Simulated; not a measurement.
Consider the ligand exchange at the As–C bond: `OCC[AsH2]` + CH₃OH → `CO[AsH2]` + `CCO`.

Computed with an electronic-structure code on PBE0-D4/def2-TZVP structures; ΔE is electronic, products minus reactants. CCSD(T)/CBS adds triple-zeta CCSD(T) − MP2 to the extrapolated MP2 energy (def2 sets, frozen cores). This one scheme is used for every species. Functionals use def2-TZVPP. B3LYP here is the variant with VWN-RPA as its local correlation; programs differ in this. HSE06 is defined as in plane-wave codes. For As outer-core shells are correlated without core-valence functions, which leaves a few kJ/mol of doubt a bond. Scalar relativity is left out up to krypton. Each species was taken in one conformer, which may not be the lowest.

`OCC[AsH2]`:

```xyz
11

O     1.240   -0.842   -0.619
C     0.789   -0.092    0.490
C    -0.205    0.937    0.010
As   -1.896    0.248   -0.754
H     1.825   -1.533   -0.305
H     1.634    0.421    0.973
H     0.318   -0.741    1.242
H     0.253    1.566   -0.758
H    -0.488    1.591    0.838
H    -2.210   -0.670    0.425
H    -1.259   -0.885   -1.542
```

CH₃OH:

```xyz
6

C    -0.252    0.235    0.089
O     0.743   -0.358   -0.713
H    -0.628    1.101   -0.456
H     0.140    0.584    1.053
H    -1.095   -0.441    0.278
H     1.091   -1.123   -0.251
```

`CO[AsH2]`:

Cartesian coordinates in Å:
```
C -0.875 0.489 0.080
O 0.206 0.368 0.972
As 1.612 -0.605 0.460
H -1.316 -0.488 -0.154
H -0.570 0.964 -0.861
H -1.633 1.113 0.560
H 1.745 -0.032 -0.961
H 0.831 -1.809 -0.094
```

`CCO`:

Cartesian coordinates in Å:
```
C 0.334 -0.293 -0.798
C 0.127 0.058 0.660
O -0.866 1.045 0.851
H 1.142 -1.021 -0.911
H 0.587 0.598 -1.376
H -0.571 -0.735 -1.228
H 1.043 0.480 1.081
H -0.106 -0.847 1.238
H -1.690 0.717 0.483
```

| level | ΔE (kJ/mol) | difference from CCSD(T)/CBS |
| --- | --- | --- |
| LDA (SPW92) | -9.4 | -1.6 |
| PBE-D4 | -13.2 | -5.4 |
| revPBE-D4 | -13.2 | -5.4 |
| BLYP-D4 | -22.4 | -14.6 |
| r2SCAN-D4 | -14.8 | -7.0 |
| B97M-V | -24.9 | -17.1 |
| PBE0-D4 | -8.7 | -0.9 |
| B3LYP-D4 | -18.4 | -10.6 |
| r2SCANh-D4 | -12.8 | -5.0 |
| HSE06-D4 | -8.7 | -0.9 |
| BHLYP-D4 | -16.4 | -8.6 |
| CAM-B3LYP-D4 | -19.3 | -11.5 |
| ωB97X-V | -16.0 | -8.2 |
| ωB97M-V | -14.2 | -6.4 |
| B2PLYP | -18.2 | -10.4 |
| PBE-QIDH | -7.8 | 0.0 |
| PBE | -15.4 | -7.6 |
| revPBE | -17.0 | -9.2 |
| PBE0 | -10.7 | -2.9 |
| B3LYP | -21.9 | -14.1 |
| r2SCANh | -13.5 | -5.7 |
| r2SCAN0 | -10.9 | -3.1 |
| HSE06 | -10.6 | -2.8 |
| BHLYP | -19.6 | -11.8 |
| CAM-B3LYP | -21.5 | -13.7 |
| LC-ωPBE | -12.5 | -4.7 |
| RPA@PBE/def2-TZVPP | -12.5 | -4.7 |
| HF/def2-SVP | -13.6 | -5.8 |
| MP2/def2-SVP | -6.7 | 1.1 |
| CCSD/def2-SVP | -9.5 | -1.7 |
| HF/def2-TZVPP | -21.9 | -14.1 |
| MP2/def2-TZVPP | -6.8 | 1.0 |
| SCS-MP2/def2-TZVPP | -12.7 | -4.9 |
| CCSD/def2-TZVPP | -9.6 | -1.8 |
| CCSD(T)/def2-TZVPP | -9.5 | -1.7 |
| HF/def2-QZVPP | -23.4 | -15.6 |
| SCS-MP2/def2-QZVPP | -12.2 | -4.4 |
| HF/CBS(def2) | -23.6 | -15.8 |
| MP2/CBS(def2) | -5.1 | 2.7 |
| CCSD/CBS(def2) | -7.9 | -0.1 |
| CCSD(T)/CBS | -7.8 | 0 |

Largest T1 diagnostic among the species: 0.012.

From r2SCAN to r2SCAN0 (25 % exact exchange), in def2-TZVPP and without D4, ΔE moves by +4.5 kJ/mol. The D4 term adds +3.5 kJ/mol with B3LYP and +2.0 kJ/mol with PBE0; it sums over pairs of atoms, weighted by their polarisabilities, and B3LYP, whose exchange is more repulsive, gets the larger term.

CCSD(T)/CBS has its own doubt, a few kJ/mol and more with outer-core shells, so smaller differences from it don't rank the levels.

Wall times of runs on species here (6 to 11 atoms): BLYP-D4/def2-TZVPP single point (4 runs), 1.2 to 3.3 s each on 2 to 4 threads; BHLYP-D4/def2-TZVPP single point (4 runs), 1.3 to 4.7 s each on 2 to 4 threads; CCSD(T)/def2-SVP single point (4 runs), 0.55 to 9 s each on 2 to 4 threads; LC-wPBE/def2-TZVPP single point, 4 s on 4 threads; PBE0-D4/def2-TZVP relaxation (4 runs), 6 to 40 s each on 2 to 4 threads; CCSD(T)/def2-QZVPP single point, 87 s on 2 threads. The processor wasn't recorded. The program was a development build.
